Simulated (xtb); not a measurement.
xtb input (GFN1-xTB):

```bash
xtb mol.xyz --gfn 1 --sp --chrg 1 --uhf 0
```
mol.xyz:
```
19

C     -2.74580780    -0.62410298    -0.44621749
C     -1.55166197     0.03437688     0.23800831
C     -0.26182061    -0.15429577    -0.56306513
C      0.94821232     0.55620123    -0.03081922
C      2.23192946     0.40746550    -0.79009125
O      1.18481100    -0.07677074     1.44513193
H     -2.59357375    -1.69865528    -0.56488593
H     -3.65238228    -0.48011831     0.14003765
H     -2.91727063    -0.19775165    -1.43616559
H     -1.43427877    -0.37742555     1.24397570
H     -1.73841208     1.10447227     0.36397448
H     -0.39636295     0.24950048    -1.57309016
H     -0.03163180    -1.21647740    -0.71089481
H      0.73556068     1.57943068     0.27182404
H      3.07496941     0.87801718    -0.28195470
H      2.10963562     0.92442185    -1.74477500
H      2.46178126    -0.63663556    -1.00583354
H      2.01600122     0.21864012     1.85870004
H      1.16236780    -1.05112203     1.43114127
```

Output:

```
           -------------------------------------------------
          |                Calculation Setup                |
           -------------------------------------------------

           -------------------------------------------------
          |                 G F N 1 - x T B                 |
           -------------------------------------------------

        Reference                      10.1021/acs.jctc.7b00118
      * Hamiltonian:
        H0-scaling (s, p, d)           1.850000    2.250000    2.000000
        zeta-weighting                 0.000000
      * Dispersion:
        s8                             2.400000
        a1                             0.630000
        a2                             5.000000
        s9                             0.000000
      * Repulsion:
        kExp                           1.500000
        rExp                           1.000000
      * Coulomb:
        alpha                          2.000000
        third order                    atomic
        anisotropic                    false
      * Halogen bond correction:
        rad-scale                      1.300000
        damping                        0.440000

          ...................................................
          :                      SETUP                      :
          :.................................................:
          :  # basis functions                  50          :
          :  # atomic orbitals                  50          :
          :  # shells                           38          :
          :  # electrons                        38          :
          :  # halogen bonds                     0          :
          :  max. iterations                   250          :
          :  Hamiltonian                  GFN1-xTB          :
          :  restarted?                      false          :
          :  GBSA solvation                  false          :
          :  PC potential                    false          :
          :  electronic temp.          300.0000000     K    :
          :  accuracy                    1.0000000          :
          :  -> integral cutoff          0.2500000E+02      :
          :  -> integral neglect         0.1000000E-07      :
          :  -> SCF convergence          0.1000000E-05 Eh   :
          :  -> wf. convergence          0.2000000E-04 e    :
          :  Broyden damping             0.4000000          :
          :  net charge                          1          :
          :  unpaired electrons                  0          :
          ...................................................

 iter      E             dE          RMSdq      gap      omega  full diag
   1    -22.0130128 -0.220130E+02  0.725E+00    8.31       0.0  T
   2    -22.0612426 -0.482298E-01  0.437E+00    6.65       1.0  T
   3    -22.0633193 -0.207671E-02  0.446E-01    5.07       1.0  T
   4    -22.0640698 -0.750566E-03  0.887E-02    5.21       1.0  T
   5    -22.0641200 -0.501312E-04  0.216E-02    5.31       1.1  T
   6    -22.0641221 -0.209483E-05  0.387E-03    5.35       5.9  T
   7    -22.0641222 -0.966390E-07  0.681E-04    5.35      33.7  T
   8    -22.0641222 -0.725478E-08  0.125E-04    5.35     183.2  T
   9    -22.0641222 -0.134861E-09  0.244E-05    5.35     940.7  T

   *** convergence criteria satisfied after 9 iterations ***

         #    Occupation            Energy/Eh            Energy/eV
      -------------------------------------------------------------
         1        2.0000           -1.0721392             -29.1744
       ...           ...                  ...                  ...
        13        2.0000           -0.7031506             -19.1337
        14        2.0000           -0.6876510             -18.7119
        15        2.0000           -0.6710009             -18.2589
        16        2.0000           -0.6610448             -17.9879
        17        2.0000           -0.6355059             -17.2930
        18        2.0000           -0.6221697             -16.9301
        19        2.0000           -0.6159241             -16.7601 (HOMO)
        20                         -0.4191591             -11.4059 (LUMO)
        21                         -0.3557426              -9.6802
        22                         -0.3198998              -8.7049
        23                         -0.3099185              -8.4333
        24                         -0.2836383              -7.7182
       ...                                ...                  ...
        50                          0.3410316               9.2799
      -------------------------------------------------------------
                  HL-Gap            0.1967650 Eh            5.3542 eV
             Fermi-level           -0.5175416 Eh          -14.0830 eV

 SCC (total)                   0 d,  0 h,  0 min,  0.015 sec
 SCC setup                      ...        0 min,  0.000 sec (  0.748%)
 Dispersion                     ...        0 min,  0.000 sec (  0.441%)
 classical contributions        ...        0 min,  0.000 sec (  0.222%)
 integral evaluation            ...        0 min,  0.004 sec ( 25.300%)
 iterations                     ...        0 min,  0.003 sec ( 21.487%)
 molecular gradient             ...        0 min,  0.008 sec ( 50.917%)
 printout                       ...        0 min,  0.000 sec (  0.790%)

         :::::::::::::::::::::::::::::::::::::::::::::::::::::
         ::                     SUMMARY                     ::
         :::::::::::::::::::::::::::::::::::::::::::::::::::::
         :: total energy             -21.801673613035 Eh    ::
         :: gradient norm              0.035128286517 Eh/a0 ::
         :: HOMO-LUMO gap              5.354247889654 eV    ::
         ::.................................................::
         :: SCC energy               -22.064122179510 Eh    ::
         :: -> electrostatic           0.129201182206 Eh    ::
         :: repulsion energy           0.268977242511 Eh    ::
         :: dispersion energy         -0.006528676036 Eh    ::
         :: halogen bond corr.         0.000000000000 Eh    ::
         :: add. restraining           0.000000000000 Eh    ::
         :: total charge               1.000000000000 e     ::
         :::::::::::::::::::::::::::::::::::::::::::::::::::::

           -------------------------------------------------
          |                Property Printout                |
           -------------------------------------------------

    * Orbital Energies and Occupations

         #    Occupation            Energy/Eh            Energy/eV
      -------------------------------------------------------------
         1        2.0000           -1.0721392             -29.1744
       ...           ...                  ...                  ...
         7        2.0000           -0.7940964             -21.6085
         8        2.0000           -0.7826166             -21.2961
         9        2.0000           -0.7508075             -20.4305
        10        2.0000           -0.7348844             -19.9972
        11        2.0000           -0.7197960             -19.5866
        12        2.0000           -0.7090959             -19.2955
        13        2.0000           -0.7031506             -19.1337
        14        2.0000           -0.6876510             -18.7119
        15        2.0000           -0.6710009             -18.2589
        16        2.0000           -0.6610448             -17.9879
        17        2.0000           -0.6355059             -17.2930
        18        2.0000           -0.6221697             -16.9301
        19        2.0000           -0.6159241             -16.7601 (HOMO)
        20                         -0.4191591             -11.4059 (LUMO)
        21                         -0.3557426              -9.6802
        22                         -0.3198998              -8.7049
        23                         -0.3099185              -8.4333
        24                         -0.2836383              -7.7182
        25                         -0.2742315              -7.4622
        26                         -0.2468969              -6.7184
        27                         -0.2447220              -6.6592
        28                         -0.2404165              -6.5421
        29                         -0.2348341              -6.3902
        30                         -0.2273654              -6.1869
       ...                                ...                  ...
        50                          0.3410316               9.2799
      -------------------------------------------------------------
                  HL-Gap            0.1967650 Eh            5.3542 eV
             Fermi-level           -0.5175416 Eh          -14.0830 eV

  Mulliken/CM5 charges         n(s)   n(p)   n(d)
     1C    -0.08354 -0.23496   1.009  3.075  0.000
     2C    -0.03908 -0.15097   1.029  3.010  0.000
     3C    -0.07068 -0.17749   1.041  3.030  0.000
     4C     0.20856  0.14755   1.110  2.681  0.000
     5C    -0.11638 -0.26413   1.021  3.095  0.000
     6O    -0.45614 -0.81540   1.702  4.754  0.000
     7H     0.04341  0.09498   0.957  0.000  0.000
     8H     0.06213  0.11349   0.938  0.000  0.000
     9H     0.04805  0.09967   0.952  0.000  0.000
    10H     0.03297  0.09034   0.967  0.000  0.000
    11H     0.04463  0.10010   0.955  0.000  0.000
    12H     0.08020  0.13686   0.920  0.000  0.000
    13H     0.05117  0.10846   0.949  0.000  0.000
    14H     0.08593  0.15179   0.914  0.000  0.000
    15H     0.07079  0.12399   0.929  0.000  0.000
    16H     0.10079  0.15312   0.899  0.000  0.000
    17H     0.06946  0.12293   0.931  0.000  0.000
    18H     0.43593  0.60153   0.564  0.000  0.000
    19H     0.43180  0.59813   0.568  0.000  0.000

Wiberg/Mayer (AO) data.
largest (>0.10) Wiberg bond orders for each atom

 ---------------------------------------------------------------------------
     #   Z sym  total        # sym  WBO       # sym  WBO       # sym  WBO
 ---------------------------------------------------------------------------
     1   6 C    3.990 --     2 C    1.015     7 H    0.986     9 H    0.985
                             8 H    0.981
     2   6 C    3.987 --     1 C    1.015     3 C    0.995    10 H    0.979
                            11 H    0.977
     3   6 C    3.975 --     4 C    1.019     2 C    0.995    13 H    0.969
                            12 H    0.949
     4   6 C    3.709 --     5 C    1.035     3 C    1.019    14 H    0.968
                             6 O    0.636
     5   6 C    3.983 --     4 C    1.035    17 H    0.980    15 H    0.977
                            16 H    0.956
     6   8 O    2.279 --    19 H    0.798    18 H    0.796     4 C    0.636
     7   1 H    0.999 --     1 C    0.986
     8   1 H    0.998 --     1 C    0.981
     9   1 H    0.999 --     1 C    0.985
    10   1 H    1.005 --     2 C    0.979
    11   1 H    1.001 --     2 C    0.977
    12   1 H    0.999 --     3 C    0.949
    13   1 H    1.001 --     3 C    0.969
    14   1 H    1.002 --     4 C    0.968
    15   1 H    0.996 --     5 C    0.977
    16   1 H    0.991 --     5 C    0.956
    17   1 H    0.996 --     5 C    0.980
    18   1 H    0.818 --     6 O    0.796
    19   1 H    0.824 --     6 O    0.798
 ---------------------------------------------------------------------------

Topologies differ in total number of bonds
Writing topology from bond orders to xtbtopo.mol

 dipole moment from electron density (au)
     X       Y       Z
   2.5364  -0.2540   1.2043  total (Debye):    7.166

           -------------------------------------------------
          | TOTAL ENERGY              -21.801673613035 Eh   |
          | GRADIENT NORM               0.035128286517 Eh/α |
          | HOMO-LUMO GAP               5.354247889654 eV   |
           -------------------------------------------------

------------------------------------------------------------------------
Note: The following floating-point exceptions are signalling: IEEE_DENORMAL
normal termination of xtb
------------------------------------------------------------------------
 total:
 SCF:
```
